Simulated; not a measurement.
Gas-phase electronic energies from the program, PBE0-D4/def2-TZVP geometries. CBS: MP2 limit from def2 TZ/QZ plus the TZ coupled-cluster correction, frozen cores. Functionals use def2-TZVPP. For Ga, Ge outer-core shells are correlated without core-valence functions, which leaves a few kJ/mol of doubt a bond. Scalar relativity is left out up to krypton. Each species was taken in one conformer, which may not be the lowest.

Consider the substitution at a C–Si bond: `CO[SiH](C)[GeH3]` + `[OH][Ga]([OH])[OH]` → `C[O][Ga]([OH])[OH]` + `CO[SiH2][GeH3]`.

```
             level  ΔE (kcal/mol)
            PBE-D4           26.4
SCS-MP2/def2-TZVPP           26.1
```

(1) What does CCSD(T)/CBS give? (Best estimate.)

Largest T1 diagnostic among the species: 0.014.

Answers

(1) The program gave: +27.2 kcal/mol. The listed levels differ from it by -0.8, -1.1 kcal/mol.

In def2-TZVPP, CCSD(T) changes the Hartree–Fock value by +3.6 kcal/mol (the triples alone add +0.3 kcal/mol) and MP2 changes it by +5.5 kcal/mol.

CCSD(T)/CBS has its own doubt, a few kJ/mol and more with outer-core shells, so smaller differences from it don't rank the levels.

Wall times of runs on species here (7 to 15 atoms): PBE-D4/def2-TZVPP single point (4 runs), 2 to 3.8 s each; PBE0-D4/def2-TZVP vibrational analysis (3 runs), 92 s to 3 min each. They ran on 2 to 8 threads of various AMD EPYC and Arm Neoverse processors. The hosts were shared with other jobs. The program was a development build.
